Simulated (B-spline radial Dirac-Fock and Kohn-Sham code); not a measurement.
# Electron momentum distribution of Es⁵⁺: Compton profiles

System: einsteinium as Es⁵⁺ in the configuration [Rn] 5f8.

The computed values come from a B-spline atomic structure program: the impulse approximation on Dirac-Fock densities. pz is in atomic units of momentum; subshell profiles are per electron, for a selection of subshells; open shells are spread over both j values by their weights.

```
  pz  J total  J 1s1/2   J 5p1/2   J 6s1/2   J 6p3/2
   0    8.898  0.00658     0.132     0.454     0.350
0.14    8.876  0.00658     0.132     0.444     0.350
 0.2    8.853  0.00658     0.132     0.435     0.350
0.27    8.815  0.00658     0.132     0.420     0.349
0.38    8.728  0.00658     0.132     0.388     0.346
0.53    8.551  0.00658     0.132     0.336     0.335
0.75    8.170  0.00658     0.132     0.249     0.301
   1    7.607  0.00658     0.130     0.160     0.239
 1.5    6.457  0.00658     0.124    0.0610     0.104
   2    5.637  0.00658     0.111    0.0424    0.0351
 2.9    4.541  0.00657    0.0760    0.0349    0.0206
   4    3.298  0.00656    0.0352    0.0118    0.0124
 5.6    2.266  0.00654    0.0120   0.00521   0.00270
 7.8    1.651  0.00649    0.0102   0.00303   0.00201
  11    1.034  0.00641   0.00394  0.000685  0.000548
  15   0.6048  0.00627   0.00113  0.000528  0.000234
  21   0.3160  0.00598  0.000869  0.000101  0.000124
  30   0.1432  0.00544  0.000164  5.96e-05  1.94e-05
  42  0.06163  0.00461  6.32e-05  2.01e-05  1.53e-05
  59  0.02449  0.00344  4.65e-05  2.57e-06  6.83e-06
```

J(0) = 8.898. The 6p3/2 subshell gives the largest part, 16 %.

Mean momentum ⟨p⟩ by subshell (a.u.): 1s1/2 129, 2s1/2 45.8, 2p1/2 59.0, 2p3/2 45.1, 3s1/2 22.4, 3p1/2 26.6, 3p3/2 22.4, 3d3/2 26.9, 3d5/2 25.7, 4s1/2 12.0, 4p1/2 13.6, 4p3/2 11.9, 4d3/2 13.4, 4d5/2 12.9, 4f5/2 14.3, 4f7/2 14.0, 5s1/2 6.21, 5p1/2 6.70, 5p3/2 5.90, 5d3/2 6.07, 5d5/2 5.84, 5f5/2 5.08, 5f7/2 4.97, 6s1/2 2.77, 6p1/2 2.87, 6p3/2 2.45.
